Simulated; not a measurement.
```yaml
crystal:
  periodic: [false, false, false]
  atoms:
    - {symbol: In, position_ang: [-0.200317, -0.003797, 0.132025]}
    - {symbol: O, position_ang: [-1.221916, -1.379625, -0.878248]}
    - {symbol: O, position_ang: [1.640055, 0.617353, -0.340271]}
    - {symbol: O, position_ang: [-1.043345, 0.830454, 1.720657]}
    - {symbol: H, position_ang: [-0.447463, 1.477808, 2.116726]}
    - {symbol: H, position_ang: [-0.722461, -1.720653, -1.629320]}
    - {symbol: H, position_ang: [1.995447, 0.178459, -1.121560]}
basis:
  gaussian: {orbitals: def2-mTZVPP}
magnetization: {spin_polarized: true, initial_magnetization: 0}
hamiltonian: {xc: {name: revPBE0}}
smearing: {width: 0.1}
output: {forces: true}
```

```sh
$ dft run in.yaml --threads 4 --pin off --events-out ev --progress --plain --max-ram 3916MiB
```

Output, abridged:

```
Error: YAML parse error: error: line 15 column 1: unknown field `smearing`, expected one of crystal, accuracy, basis, kpoints, hamiltonian, magnetization, projection, total_charge, correlation, batch, efield, external_charges, scf, relax, neb, saddle, md, ramp, phonons, dielectric, real_time, elastic, magnetic_configurations, gw, evaluate, workflow, output, checkpoint, execution
13 | magnetization: {spin_polarized: true, initial_magnetization: 0}
14 | hamiltonian: {xc: {name: revPBE0}}
15 | smearing: {width: 0.1}
16 | output: {forces: true}
```

(1) What is wrong with this run?

Results:

(1) The input holds a key that doesn't belong there. The input was rejected before any iteration.

The run behind this (7 atoms in its input) lasted 0.05 s of wall time on 4 threads of Arm Neoverse V2. The host was shared, and the program was a development build.
